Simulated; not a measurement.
C6H4CuF3O3⁻, that is Cu(tfac)(CO) with one electron more, relaxed as a doublet with UKS PBE-D4/def2-SVP, starting from the PBE-D4/def2-SVP geometry of the neutral singlet. Force threshold 0.03 eV/Å.

The highest occupied level of the relaxed charge -1 doublet lies above zero (up to 1.79 eV). By energy differences its removal costs 0.51 eV (each at its own geometry, to the charge 0 singlet, at PBE0-D4/def2-TZVP). The gap within one spin of the relaxed charge -1 doublet nearly closes, so an electron or hole may be smeared out by delocalisation error. The relaxation made no stability test and no search for a lower SCF solution. No other spin state of charge -1 was run.

Start:

```xyz
17

Cu    1.6248   -0.8579   -1.4250
O    -0.1522   -0.1221   -1.7514
C    -0.9340    0.3140   -0.8382
C    -2.2692    0.8392   -1.3142
C    -0.6349    0.3344    0.5503
C     0.5701   -0.1248    1.1083
C     0.6978   -0.0096    2.6477
F    -0.2971   -0.6956    3.2615
F     0.5954    1.2844    3.0379
F     1.8691   -0.4881    3.0847
O     1.5807   -0.6248    0.5183
H    -2.8071    0.0323   -1.8530
H    -2.1003    1.6506   -2.0515
H    -2.9043    1.2164   -0.4923
H    -1.3929    0.7351    1.2364
C     2.8735   -1.5239   -2.5108
O     3.6804   -1.9597   -3.2086
```

Question: Estimate the energy that the relaxation releases and the steps that it takes.

Answer: 23.8 kJ/mol, in 27 steps; 69 s on 2 threads of AMD EPYC 7R13 on a shared host and a share (18 GiB) of an NVIDIA H100 80GB HBM3. The force fell under the threshold at step 7, but the optimiser went on and released 0.052 eV more. No frequencies were taken in this run, so the end may be a saddle point.

Question: Does the start keep its bonding?

Answer: By distances, no bond broke or formed. The bond that changes most is C6–C7, from 1.55 to 1.50 Å (atoms count from 1).

Question: Predict the relaxed structure.

Answer: 
```xyz
17

Cu    1.696   -0.750   -1.362
O    -0.134   -0.082   -1.802
C    -0.946    0.273   -0.846
C    -2.317    0.715   -1.327
C    -0.675    0.282    0.537
C     0.552   -0.097    1.143
C     0.710    0.019    2.634
F    -0.452    0.319    3.290
F     1.610    0.994    3.008
F     1.190   -1.130    3.207
O     1.632   -0.523    0.539
H    -2.804   -0.105   -1.904
H    -2.216    1.565   -2.040
H    -2.992    1.020   -0.502
H    -1.482    0.610    1.208
C     2.918   -1.354   -2.504
O     3.712   -1.756   -3.280
```
Bond lengths: 4 × C–C 1.41 to 1.52 Å; 3 × C–O 1.18 to 1.31 Å; 3 × C–F 1.37 to 1.38 Å; 2 × Cu–O 1.92 to 2.00 Å; 1 × C–Cu 1.78 Å; 4 × C–H 1.10 to 1.11 Å.
